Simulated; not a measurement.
Calculated with an electronic-structure code (gas phase, PBE0-D4/def2-TZVP geometries, no zero-point term in ΔE). CCSD(T)/CBS is the MP2 limit (def2-TZVPP, def2-QZVPP) plus CCSD(T) − MP2 in def2-TZVPP, frozen cores. DFT in def2-TZVPP. For Ge outer-core shells are correlated without core-valence functions, which leaves a few kJ/mol of doubt a bond. Scalar relativity is left out up to krypton. Each species was taken in one conformer, which may not be the lowest.

Reaction (redistribution): `[SH][Ge][SH]` + `[F][Al]1[CH2][SiH2]1` → `[F][Ge][SH]` + `[SH][Al]1[CH2][SiH2]1`

| level | ΔE (kJ/mol) |
| --- | --- |
| PBE-D4 | 43.9 |
| r2SCAN-D4 | 45.0 |
| CCSD/def2-TZVPP | 48.3 |
| CCSD/CBS(def2) | 51.0 |

Q: What does CCSD(T)/CBS give? (Estimate.)

A: Computed: +51.1 kJ/mol. The listed levels differ from it by -7.2, -6.1, -2.8, -0.1 kJ/mol.

Largest T1 diagnostic among the species: 0.015.

In def2-TZVPP, CCSD(T) changes the Hartree–Fock value by +5.3 kJ/mol (the triples alone add +0.0 kJ/mol) and MP2 changes it by +9.5 kJ/mol.

CCSD(T)/CBS has its own doubt, a few kJ/mol and more with outer-core shells, so smaller differences from it don't rank the levels.

Wall-clock times of runs on species here: CCSD(T)/def2-QZVPP single point (2 runs), 10 s to 1.9 min each. They ran on 2 to 4 threads of AMD EPYC 7R13 or Arm Neoverse V1, plus one NVIDIA H100 GPU for one of the runs. Shared hosts and GPUs; development build.
